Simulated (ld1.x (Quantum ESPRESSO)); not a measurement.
**protactinium PAW: all-electron and pseudo phase curves**

* Element: protactinium (Pa)
* Generator: ld1.x (Quantum ESPRESSO) 7.5
* Type: PAW
* Functional: revPBE
* Relativity: scalar-relativistic
* Frozen core: [Xe] 4f14 5d10
* Valence charge: 13
* Reference configuration: 5f3 6s2 6p6 6d0 7s2 7p0
* Partial waves: 6s (bound): rcut 2.15, rcutus 2.80 bohr; 7s (bound): rcut 2.15, rcutus 2.80 bohr; 6p (bound): rcut 2.80, rcutus 3.50 bohr; 7p (bound, empty): rcut 2.80, rcutus 3.50 bohr; 6d (bound, empty): rcut 3.95, rcutus 4.45 bohr; 6d channel at 2.6 Ry: rcut 3.95, rcutus 4.45 bohr; 5f (bound): rcut 1.30, rcutus 1.50 bohr; 5f channel at 2.45 Ry: rcut 1.30, rcutus 1.50 bohr
* Local potential: all-electron potential smoothed inside 1.30 bohr (lloc = -1)
* Core correction: a·sin(br)/r model core, default radius (ld1.x builds one for every PAW set, though the input has nlcc=.false.)
* Augmentation charge: BESSEL, radius 1.10 bohr

The phase is arctan(r·u′/u) with u = r·R(r), unwrapped; energies in Ry, scanned from -5 to 5 Ry. A pole is an energy at which the radial function vanishes at the test radius. The pseudo phase is shifted by a multiple of π to meet the all-electron one at the reference energy, and phase errors are pseudo minus all-electron; the curves can meet again beyond the range given. Levels narrower than the energy grid can be missing from the lists of poles.

Task: For each channel, where are the poles, and over which energies does the pseudopotential scatter like the atom?

Result:

```tsv
channel	radius (bohr)	reference energy (Ry)	poles, all-electron	poles, pseudo	unbroken range about the reference energy with phases within 0.05 rad	phase error 1 Ry above the reference energy (rad)
s	4.87	-0.28	0.11, 2.58	0.11, 2.84	below 0.9	+0.016
p	4.87	-0.08	-1.52, 0.75, 3.50	-1.52, 1.09	below 0.4	+0.075
d	4.87	-0.13	0.04, 1.88, 4.95	0.03, 0.62, 1.91	below 0.2	-1.577
f	4.87	-0.02	0.01, 1.42, 3.73	0.01, 1.42, 3.72	the whole range	-0.000
```

The ghost test of this file was not conclusive. Its overlap operator is not positive definite in a basis up to 400 Ry (lowest eigenvalue s -0.06, p -0.93), so the file is unfit for use: the generalised eigenproblem breaks down once the basis is large enough, and its test numbers describe a broken file.

Phases in the p channel:

| E (Ry) | all-electron | pseudo |
| --- | --- | --- |
| -5.00 | 1.476 | 1.476 |
| -4.48 | 1.471 | 1.471 |
| -3.96 | 1.464 | 1.464 |
| -3.44 | 1.455 | 1.455 |
| -2.92 | 1.444 | 1.444 |
| -2.40 | 1.429 | 1.429 |
| -1.88 | 1.405 | 1.406 |
| -1.36 | -1.754 | -1.752 |
| -0.84 | -1.832 | -1.827 |
| -0.32 | -2.095 | -2.087 |
| 0.20 | -4.301 | -4.262 |
| 0.72 | -4.703 | -4.641 |
| 1.24 | -4.847 | -4.734 |
| 1.76 | -5.230 | -4.797 |
| 2.28 | -7.508 | -4.878 |
| 2.80 | -7.759 | -5.104 |
| 3.32 | -7.835 | -7.024 |
| 3.84 | -7.886 | -7.660 |
| 4.36 | -7.945 | -7.772 |
| 4.88 | -8.082 | -7.824 |

Time and hardware: the calculation behind this needed 1.6 s of wall time on one thread (processor not recorded).
